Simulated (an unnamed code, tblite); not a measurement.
Species of one formula, C10H10Cl4N2V (doublet), each relaxed with PBE-D4/def2-SVP in the unnamed code.

The xTB rows come from tblite. B3LYP takes the VWN-RPA correlation. Correlated methods freeze 37 core orbitals; core or outer-core shells of V are correlated, in sets that lack core-valence functions. Single mean-field runs in def2-TZVP are fitted with def2-universal-jkfit.

Run but left out: HF/STO-3G, HF/def2-SVP, MP2/def2-SVP (A: ⟨S²⟩ 1.71 to 2.64, where a pure state has 0.75).

Other spin states weren't relaxed.

A: trans-V(py)2Cl4 (C10H10Cl4N2V)

B: cis-V(py)2Cl4 (C10H10Cl4N2V)

Q: Estimate which lies lowest at each level, and how far above it the others are (kJ/mol).

A: 
```
              level     A    B
           GFN1-xTB   6.1  0.0
           GFN2-xTB  20.5  0.0
    PBE-D4/def2-SVP   0.0  1.3
   PBE-D4/def2-TZVP   0.0  3.2
r2SCAN-D4/def2-TZVP   0.0  5.0
 B3LYP-D4/def2-TZVP   0.0  4.1
   PBE0-D4/def2-SVP   0.0  3.2
  PBE0-D4/def2-TZVP   0.0  4.5
   RPA@PBE/def2-SVP   0.0  5.0
```
Point groups (tolerance 0.1 Å): A not assigned, B C2. A and B have the same bonds, so they are conformers or stereoisomers.

The unnamed code was a development build.
